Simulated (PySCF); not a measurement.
Si(CCH)2(F)(H) (C4H3FSi), SMILES C#C[SiH](F)C#C. Heavy atoms are numbered as in [SiH:1]([F:2])([C:3]#[CH:4])[C:5]#[CH:6]. Hydrogens are named by the atom that carries them.

Geometry optimised at ωB97X-D3(BJ)/def2-SVP. This is a generated structure with no PubChem entry under its InChIKey; it may be hypothetical.

Method: HF/def2-TZVP (PySCF).

Atomic charges (e), one atom of each kind:

```csv
atom,meta-Löwdin,IAO
Si1 (SiH),1.28,1.45
F2,-0.56,-0.58
C3,-0.36,-0.41
C4 (CH),-0.11,-0.14
H on Si1,-0.14,-0.18
H on C4,0.18,0.21
```

Computed Mayer and Wiberg (Löwdin basis) orders of the bonds:
```json
[
 {"bond": "Si1–F2", "Mayer": "0.97", "Wiberg": "1.59"},
 {"bond": "Si1–C3", "Mayer": "0.95", "Wiberg": "1.10"},
 {"bond": "C3–C4", "Mayer": "2.84", "Wiberg": "3.01"},
 {"bond": "Si1–C5", "Mayer": "0.95", "Wiberg": "1.10"},
 {"bond": "C5–C6", "Mayer": "2.84", "Wiberg": "3.01"}
]
```
